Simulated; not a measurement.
```yaml
crystal:
  periodic: [false, false, false]
  atoms:
    - {symbol: C, position_ang: [2.962894, 1.031505, -0.120169]}
    - {symbol: C, position_ang: [2.432987, 2.146389, -0.286058]}
    - {symbol: C, position_ang: [1.093373, 2.763597, 0.097227]}
    - {symbol: C, position_ang: [-2.993363, -1.028005, -0.075725]}
    - {symbol: C, position_ang: [-2.469344, -2.442881, -0.070883]}
    - {symbol: C, position_ang: [-1.051876, -2.826779, -0.156779]}
    - {symbol: Mn, position_ang: [-0.008023, -0.125445, 0.185521]}
    - {symbol: N, position_ang: [-0.132494, -0.009810, 2.473740]}
    - {symbol: N, position_ang: [0.173589, 0.201524, -1.959535]}
    - {symbol: O, position_ang: [2.154078, 0.098839, 0.304494]}
    - {symbol: O, position_ang: [0.123229, 1.983123, 0.336592]}
    - {symbol: O, position_ang: [-2.275554, -0.124173, 0.076525]}
    - {symbol: O, position_ang: [-0.228177, -2.202914, 0.005506]}
    - {symbol: H, position_ang: [-0.586041, -0.398752, 3.073280]}
    - {symbol: H, position_ang: [-0.181497, 0.976180, 2.782862]}
    - {symbol: H, position_ang: [0.784923, -0.261903, 2.655723]}
    - {symbol: H, position_ang: [0.907689, 0.863917, -2.215412]}
    - {symbol: H, position_ang: [-0.762420, 0.470340, -2.552054]}
    - {symbol: H, position_ang: [0.554591, -0.753856, -2.562765]}
    - {symbol: H, position_ang: [3.814436, 0.830983, -0.365524]}
    - {symbol: H, position_ang: [3.190266, 3.080483, -0.782182]}
    - {symbol: H, position_ang: [0.992176, 3.916743, -0.261811]}
    - {symbol: H, position_ang: [-4.207290, -0.832502, -0.185831]}
    - {symbol: H, position_ang: [-3.367906, -3.243905, -0.344137]}
    - {symbol: H, position_ang: [-1.037932, -3.904822, -0.057940]}
basis:
  gaussian: {orbitals: aug-cc-pVDZ, fitting: {mean_field: def2-universal-jkfit}, final_grid: {core_spheres: 8, valence_spheres: 7, degree: 23}}
magnetization: {spin_polarized: true, initial_magnetization: 5}
hamiltonian: {xc: {name: PBE}}
scf: {omitted_lower_state_checks: [starts]}
output: {forces: true}
```

```sh
$ dft run in.yaml --threads 2 --pin off --events-out ev --progress --plain --max-ram 32768MiB --backend cuda --devices 0, --max-vram 18GiB
```

Output, abridged:

```
Functional definition: PBE
1392 factors; integrals over basis functions are off by at most 3.0e-1 eV
mean field evaluation 1: about -48833.5696 eV, gradient 1.0e2 eV
mean field evaluation 2: about -48455.8291 eV, gradient 3.0e2 eV
mean field evaluation 4: about -48579.7698 eV, gradient 2.8e2 eV
mean field evaluation 8: about -48877.7479 eV, gradient 1.9e-1 eV
mean field -48877.75024627 eV, -1796.2241910214 hartree, gradient 1.5e-5 eV, S^2 8.758711; 0 other end points of the search recorded, 0 dependent functions left out
reference -48877.75039578 eV, -1796.2241965158 hartree; 62, 57 occupied and 381, 386 virtual orbitals, 1392 factors
Total energy: -48877.75039578 eV, -1796.2241965158 hartree
Atom 0 at     2.962894     1.031505    -0.120169 Å, force    -8.888167    -5.633796     3.918112 eV/Å
Atom 1 at     2.432987     2.146389    -0.286058 Å, force    -2.355193    14.644844    -2.156649 eV/Å
Atom 2 at     1.093373     2.763597     0.097227 Å, force     1.951327    -1.431418    -2.882094 eV/Å
Atom 3 at    -2.993363    -1.028005    -0.075725 Å, force    -4.626217    -8.482576    -0.842688 eV/Å
Atom 4 at    -2.469344    -2.442881    -0.070883 Å, force    -4.062768    -0.064036    -1.807097 eV/Å
Atom 5 at    -1.051876    -2.826779    -0.156779 Å, force   -24.356810   -14.825727    -2.162515 eV/Å
Atom 6 at    -0.008023    -0.125445     0.185521 Å, force     0.040046     0.253798     0.321437 eV/Å
Atom 7 at    -0.132494    -0.009810     2.473740 Å, force     5.025824     7.495556    -8.946463 eV/Å
Atom 8 at     0.173589     0.201524    -1.959535 Å, force    -1.415385    -3.019927    -4.089070 eV/Å
Atom 9 at     2.154078     0.098839     0.304494 Å, force     0.275738    -2.099179     0.768670 eV/Å
Atom 10 at     0.123229     1.983123     0.336592 Å, force    -0.307101     1.844317     0.753421 eV/Å
Atom 11 at    -2.275554    -0.124173     0.076525 Å, force     4.993560     7.373517     0.914580 eV/Å
Atom 12 at    -0.228177    -2.202914     0.005506 Å, force    23.329744    16.724140     3.565257 eV/Å
Atom 13 at    -0.586041    -0.398752     3.073280 Å, force    -7.900408    -6.913126     9.247018 eV/Å
Atom 14 at    -0.181497     0.976180     2.782862 Å, force     0.091021    -0.009899    -0.616065 eV/Å
Atom 15 at     0.784923    -0.261903     2.655723 Å, force     2.995462    -0.698094     0.350550 eV/Å
Atom 16 at     0.907689     0.863917    -2.215412 Å, force     0.080265     0.575189    -0.081545 eV/Å
Atom 17 at    -0.762420     0.470340    -2.552054 Å, force     2.655215    -0.542741     1.631514 eV/Å
Atom 18 at     0.554591    -0.753856    -2.562765 Å, force    -1.340026     2.958050     2.049838 eV/Å
Atom 19 at     3.814436     0.830983    -0.365524 Å, force    10.837967    -2.775731    -2.869581 eV/Å
Atom 20 at     3.190266     3.080483    -0.782182 Å, force    -1.875101    -2.377079     1.439445 eV/Å
Atom 21 at     0.992176     3.916743    -0.261811 Å, force    -0.162840    -1.964947     1.182663 eV/Å
Atom 22 at    -4.207290    -0.832502    -0.185831 Å, force     1.977738    -0.577301     0.176143 eV/Å
Atom 23 at    -3.367906    -3.243905    -0.344137 Å, force     2.448216     1.593031     0.736960 eV/Å
Atom 24 at    -1.037932    -3.904822    -0.057940 Å, force     0.587893    -2.046866    -0.601840 eV/Å
Dipole moment:     0.483461     0.450983    -0.111059 e Å
Checks for a lower state left out: starts
```

It took 8.5 s on 2 threads of AMD EPYC 7R13 on a shared host and a share (18 GiB) of an NVIDIA H100 80GB HBM3, peak host memory 0.89 GiB.
